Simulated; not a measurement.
`C[O][GaH][Br]` + HCl → `[Cl][GaH][Br]` + CH₃OH  (ligand exchange at a Ga–O bond)

Isolated molecules relaxed with PBE0-D4/def2-TZVP; ΔE leaves out vibrations. CBS: MP2 limit from def2 TZ/QZ plus the TZ coupled-cluster correction, frozen cores. This one scheme is used for every species. DFT in def2-TZVPP. For Br, Ga outer-core shells are correlated without core-valence functions, which leaves a few kJ/mol of doubt a bond. Scalar relativity is left out up to krypton. One conformer a species, not always the lowest.

| level | ΔE (kcal/mol) | difference from CCSD(T)/CBS |
| --- | --- | --- |
| PBE-D4 | -12.7 | -0.2 |
| revPBE-D4 | -12.6 | -0.1 |
| BLYP-D4 | -11.3 | 1.2 |
| BHLYP-D4 | -14.4 | -1.9 |
| ωB97M-V | -13.5 | -1.0 |
| B2PLYP | -12.7 | -0.2 |
| CAM-B3LYP | -12.9 | -0.4 |
| CCSD/def2-TZVPP | -12.4 | 0.1 |
| CCSD(T)/def2-TZVPP | -11.7 | 0.8 |
| MP2/CBS(def2) | -12.6 | -0.1 |
| CCSD(T)/CBS | -12.5 | 0 |

Largest T1 diagnostic among the species: 0.012.

From PBE to PBE0 (25 % exact exchange), in def2-TZVPP and without D4, ΔE moves by −1.6 kcal/mol. In def2-TZVPP, CCSD(T) changes the Hartree–Fock value by +5.3 kcal/mol (the triples alone add +0.7 kcal/mol) and MP2 changes it by +5.2 kcal/mol. The D4 term adds +1.0 kcal/mol with B3LYP and +0.6 kcal/mol with PBE0; it sums over pairs of atoms, weighted by their polarisabilities, and B3LYP, whose exchange is more repulsive, gets the larger term.

CCSD(T)/CBS has its own doubt, a few kJ/mol and more with outer-core shells, so smaller differences from it don't rank the levels.

B3LYP here is the variant with VWN-RPA as its local correlation; programs differ in this.

Wall-clock times of runs on species here (2 to 8 atoms): revPBE-D4/def2-TZVPP single point (4 runs), 0.2 to 1.8 s each; PBE0-D4/def2-TZVPP single point (4 runs), 0.2 to 3 s each; wB97M-V/def2-TZVPP single point (4 runs), 0.8 to 11 s each; PBE0-D4/def2-TZVP vibrational analysis (4 runs), 1.5 s to 2 min each. They ran on 2 to 4 threads of Arm Neoverse V2 (where recorded). Some hosts were shared, and the program was a development build.
